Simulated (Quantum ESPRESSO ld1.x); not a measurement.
Question: Species: Th I. Configuration: [Rn] 6d1 7s2 5f1 (not the ground configuration). All-electron calculation, scalar-relativistic Kohn-Sham, LDA (Slater exchange, Perdew-Zunger correlation), spin-polarised, spherical densities, point nucleus; open shells are filled with parallel spins first. Program: ld1.x of Quantum ESPRESSO 7.5. Some entries of the table are withheld. Estimate them.

orbital  occ.  eigenvalue (hartree)  <r> (bohr)
1s down     1              -4041.60     0.01409
1s up       1              -4041.60     0.01409
2s up       1              -749.366     0.05921
2s down     1              -749.365     0.05921
2p up       3              -627.015     0.05488
2p down     3              -627.014     0.05488
3s up       1              -187.676      0.1528
3s down     1              -187.674      0.1528
3p up       3              -153.537      0.1566
3p down     3              -153.535      0.1566
3d up       5              -122.954      0.1422
3d down     5              -122.952      0.1422
4s up       1              -47.0330      0.3318
4s down     1              -47.0310      0.3318
4p up       3              -35.8750      0.3567
4p down     3              -35.8731      0.3567
4d up       5              -24.3270      0.3709
4d down     5              -24.3249      0.3709
4f up       7              -11.9531      0.3703
4f down     7              -11.9502      0.3703
5s up       1              -10.2561      0.6972
5s down     1              -10.2469      0.6969
5p up       3              -6.84993      0.7858
5p down     3              -6.83809      0.7854
5d up       5              -3.20126      0.9330
5d down     5              -3.18601      0.9322
6s up       1              -1.60938       1.549
6s down     1              -1.58698       1.548
6p up       3              -0.80102       1.915
6p down     3              -0.77748       1.914
7s up       1                   (1)       4.146
7s down     1                   (2)       4.246
6d up       1              -0.09957       3.353
6d down     0              -0.08062       3.480
5f up       1              -0.06006       1.783
5f down     0              -0.03881       1.805

Answer: 
(1) 7s up eigenvalue (hartree): -0.16157
(2) 7s down eigenvalue (hartree): -0.14711

The run behind this took 1.1 s of wall time on one thread (processor not recorded).
